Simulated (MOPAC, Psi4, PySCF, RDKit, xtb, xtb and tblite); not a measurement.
Two geometries of C₂H₄F₆Si₂, SMILES FC(F)(F)C[SiH2][Si](F)(F)F, relaxed at GFN2-xTB with one dihedral held; other torsions can differ between them too.

Structure A

```
14

F     -2.5447     1.1200     0.4788
C     -2.2120     0.3475    -0.5707
F     -2.8137    -0.8390    -0.3704
F     -2.8083     0.8930    -1.6427
C     -0.7272     0.2138    -0.7273
Si     0.1321    -0.5078     0.8387
Si    -1.2525    -1.4968     2.3670
F     -2.5070    -0.7075     2.9260
F     -1.8556    -2.9107     1.9721
F     -0.4366    -1.8272     3.6918
H     -0.5561    -0.4197    -1.5972
H     -0.3347     1.2020    -0.9610
H      0.8356     0.6258     1.4571
H      1.1223    -1.4612     0.3181
```

Structure B

```
14

F     -2.5574     0.9729     0.4820
C     -2.2023     0.0306    -0.4084
F     -2.5356    -1.1479     0.1456
F     -3.0167     0.1898    -1.4645
C     -0.7490     0.1013    -0.7605
Si     0.2824    -0.1412     0.8346
Si     2.4955    -0.0324     0.2914
F      3.0572    -1.0841    -0.7602
F      3.0492     1.3387    -0.2924
F      3.4253    -0.2727     1.5555
H     -0.5535    -0.6712    -1.5047
H     -0.5715     1.0702    -1.2281
H     -0.0616    -1.4516     1.3994
H     -0.0858     0.9231     1.7761
```

Problem. Which is lower in energy at the level Psi4 with B3LYP-D3(BJ)/def2-SVP // GFN2-xTB, and by how much?

Solution. A is lower, by 3.31 kJ/mol (dihedral C2–C5–Si6–Si7: 15° in A, 180° in B).

E(B) − E(A) in kJ/mol at the other levels, on the same two geometries: GFN2-xTB (xtb and tblite) -10.74; MMFF94 // GFN2-xTB (RDKit) 16.78; B3LYP/def2-SVP // GFN2-xTB (Psi4) 0.65; PBE/def2-SVP // GFN2-xTB (Psi4) 1.24; PBE-D3(BJ)/def2-SVP // GFN2-xTB (Psi4) 2.75; UFF // GFN2-xTB (RDKit) -10.17; PM6, restricted, heats of formation // GFN2-xTB (MOPAC) -8.31; AM1, restricted, heats of formation // GFN2-xTB (MOPAC) -14.22; GFN1-xTB // GFN2-xTB (xtb) -3.71; restricted B3LYP/6-31G*, spherical d, density fitting // GFN2-xTB (PySCF) 1.93; restricted Hartree-Fock/6-31G*, spherical d, density fitting // GFN2-xTB (PySCF) -0.06; restricted MP2 (frozen core)/3-21G // GFN2-xTB (PySCF) 2.89; restricted B3LYP/3-21G, density fitting // GFN2-xTB (PySCF) 4.34.

MMFF94 has few fitted parameters for silicon.
